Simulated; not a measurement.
Consider the silylene formation by 1,1-elimination: `CO[SiH2]BO` → `BO` + `CO[SiH]`.

Gas-phase electronic energies from the program, PBE0-D4/def2-TZVP geometries. CCSD(T)/CBS adds triple-zeta CCSD(T) − MP2 to the extrapolated MP2 energy (def2 sets, frozen cores). This one scheme is used for every species. DFT in def2-TZVPP. B3LYP here is the variant with VWN-RPA as its local correlation; programs differ in this. Each species was taken in one conformer, which may not be the lowest.

**Question.** Is it downhill or uphill in electronic energy at CCSD(T)/CBS, and by how much? (An estimate is asked.)

**Answer.** Computed: Uphill: ΔE = +38.4 kcal/mol.

**Question.** What do these levels give: PBE-D4, r2SCAN-D4, B3LYP-D4, ωB97M-V, PBE0, B3LYP, HF/def2-TZVPP, CCSD/def2-TZVPP, CCSD(T)/def2-TZVPP, MP2/def2-QZVPP, HF/CBS(def2), CCSD/CBS(def2)? (Estimate.)

**Answer.** The calculation gave: PBE-D4 39.0, r2SCAN-D4 42.5, B3LYP-D4 36.4, ωB97M-V 36.2, PBE0 39.9, B3LYP 33.6, HF/def2-TZVPP 34.2, CCSD/def2-TZVPP 36.5, CCSD(T)/def2-TZVPP 37.1, MP2/def2-QZVPP 40.1, HF/CBS(def2) 34.1, CCSD/CBS(def2) 37.9 kcal/mol.

Largest T1 diagnostic among the species: 0.015.

In def2-TZVPP, CCSD(T) changes the Hartree–Fock value by +2.9 kcal/mol (the triples alone add +0.5 kcal/mol) and MP2 changes it by +5.2 kcal/mol. The D4 term adds +2.8 kcal/mol with B3LYP and +1.6 kcal/mol with PBE0; it sums over pairs of atoms, weighted by their polarisabilities, and B3LYP, whose exchange is more repulsive, gets the larger term. From PBE to PBE0 (25 % exact exchange), in def2-TZVPP and without D4, ΔE moves by +2.7 kcal/mol.

Wall-clock times of runs on species here (5 to 12 atoms): PBE0-D4/def2-TZVPP single point (3 runs), 0.65 to 3.1 s each on 2 to 4 threads; r2SCAN-D4/def2-TZVPP single point (3 runs), 1.5 to 4.8 s each on 2 to 4 threads; CCSD(T)/def2-TZVPP single point (3 runs), 2.5 s to 3.2 min each on 2 to 4 threads; CCSD(T)/def2-QZVPP single point, 37 s on 2 threads. The processor was Arm Neoverse V1 (where recorded). Some hosts were shared, so the times are rough. The program was a development build.
